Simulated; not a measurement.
Es85+, configuration [Ne] 3s2 3p2.

Method: scalar-relativistic Kohn-Sham, LDA (Slater exchange, VWN5 correlation), spin-polarised, spherical densities, finite nucleus; open shells are filled with parallel spins first (spin-orbit coupling, left out, can overturn this in heavy ions); Fermi nuclear charge, rms radius 5.85 fm (estimated from 0.836 A^(1/3) + 0.57 fm); computed with a radial shooting solver on a logarithmic mesh with Libxc functionals.

Energy parts (eV):
| part | energy |
|---|---|
| total | -639500.29 |
| kinetic | 826418.46 |
| electron-nucleus | -1504053.93 |
| Hartree | 44004.74 |
| exchange-correlation | -5869.57 |

Orbitals (lengths in bohr, moments of r in powers of bohr):
| orbital | occ. | eigenvalue (eV) | <r^2> | <1/r> |
|---|---|---|---|---|
| 1s up | 1 | -147488.6 | 0.0002114 | 140.7 |
| 1s down | 1 | -147476.2 | 0.0002114 | 140.8 |
| 2s up | 1 | -34975.74 | 0.003067 | 33.57 |
| 2s down | 1 | -34965.17 | 0.003065 | 33.57 |
| 2p up | 3 | -29867.08 | 0.002833 | 26.84 |
| 2p down | 3 | -29853.99 | 0.002831 | 26.84 |
| 3s up | 1 | -14083.02 | 0.01763 | 13.18 |
| 3s down | 1 | -14046.59 | 0.01764 | 13.17 |
| 3p up | 2 | -12619.37 | 0.01869 | 11.29 |
| 3p down | 0 | -12583.22 | 0.01871 | 11.29 |
| 3d up | 0 | -11728.31 | 0.01486 | 10.38 |
| 3d down | 0 | -11696.80 | 0.01485 | 10.38 |
| 4s up | 0 | -7458.114 | 0.06124 | 6.872 |
| 4s down | 0 | -7442.158 | 0.06143 | 6.858 |

The highest occupied level is 3p up at -12619.4 eV. Spin moment in Bohr magnetons: 2. Summed over all electrons, <r^2> = 0.09620 bohr^2, which gives a Langevin (diamagnetic) susceptibility term of -0.0762 x 10^-6 cm^3/mol. The density falls to 0.001 e/bohr^3 at r = 0.40 bohr. The spin density at the nucleus is -601.5 e/bohr^3 (1s -594.7, 2s -39.1, 3s 32.4).

The run behind this took 0.13 s of wall time on one thread (processor not recorded).
